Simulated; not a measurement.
CH7FN3Nb (SMILES C[N]=[Nb]([NH2])([NH2])[F]), singlet, at a GFN2-xTB geometry (such geometries of metal compounds can be far from the true shape) (all electrons, no relativity); HF/3-21G.

Starting point, a job that works:

Input for the program:
Input:
```yaml
crystal:
  periodic: [false, false, false]
  atoms:
    - {symbol: Nb, position_ang: [-0.15784722, 0.09029390, 0.26531268]}
    - {symbol: N, position_ang: [0.80800727, -0.49432567, -1.09655918]}
    - {symbol: C, position_ang: [1.67131531, -1.04679827, -2.06774546]}
    - {symbol: H, position_ang: [1.34897868, -0.76363955, -3.07638902]}
    - {symbol: H, position_ang: [2.69647913, -0.68563531, -1.91255176]}
    - {symbol: H, position_ang: [1.67415209, -2.14236731, -1.99362600]}
    - {symbol: F, position_ang: [0.42517029, -0.56858093, 1.94845894]}
    - {symbol: N, position_ang: [-1.97513030, -0.51118664, -0.21889167]}
    - {symbol: H, position_ang: [-2.77729967, -0.27823852, 0.37152640]}
    - {symbol: H, position_ang: [-2.31958734, -1.04568755, -1.01353813]}
    - {symbol: N, position_ang: [0.01578584, 2.04972426, 0.09398888]}
    - {symbol: H, position_ang: [0.53390688, 2.62606565, -0.56572682]}
    - {symbol: H, position_ang: [-0.47995758, 2.67598743, 0.73306189]}
basis:
  gaussian:
    orbitals: 3-21G.json
hamiltonian:
  xc: hf
```
The basis file holds 3-21G in the JSON format of the Basis Set Exchange.

It converges to -4038.97967 Eh.

Edit:
```diff
   xc: hf
+accuracy: tight
```

Question: What happens when this is run?

Answer: accuracy has a value that isn't offered. The program stops before any SCF cycle: `Error: YAML parse error: error: line 22 column 1: unknown variant 'tight', expected one of low, medium, high`.

Edit:
```diff
   xc: hf
+magnetization: {spin_polarized: true, initial_magnetization: 1}
```

Question: Predict the outcome of the edited job.

Answer: initial_magnetization was given the multiplicity, not the unpaired electrons. The program stops before any SCF cycle: `Error: a molecule whose nuclei and cores have a total charge of 84 cannot have a net charge of 0 together with 1 unpaired electrons`.

Edit:
```diff
 crystal:
-  periodic: [false, false, false]
   atoms:
```

Question: Predict the outcome of the edited job.

Answer: periodic was left out. The program stops before any SCF cycle: `Error: YAML parse error: error: line 2 column 3: crystal: missing field 'lattice' (a structure is typed as 'lattice' and 'atoms', a molecule's as 'atoms' in Å alone, or read from a run's directory, 'checkpoint')`.

Edit:
```diff
   atoms:
-    - {symbol: Nb, position_ang: [-0.15784722, 0.09029390, 0.26531268]}
+    - {symbol: Nb, position: [-0.15784722, 0.09029390, 0.26531268]}
```

Question: What happens when this is run?

Answer: position was typed without its unit. The program stops before any SCF cycle: `Error: invalid value for 'crystal.atoms': an atom of a molecule in open space has symbol and position_ang alone`.
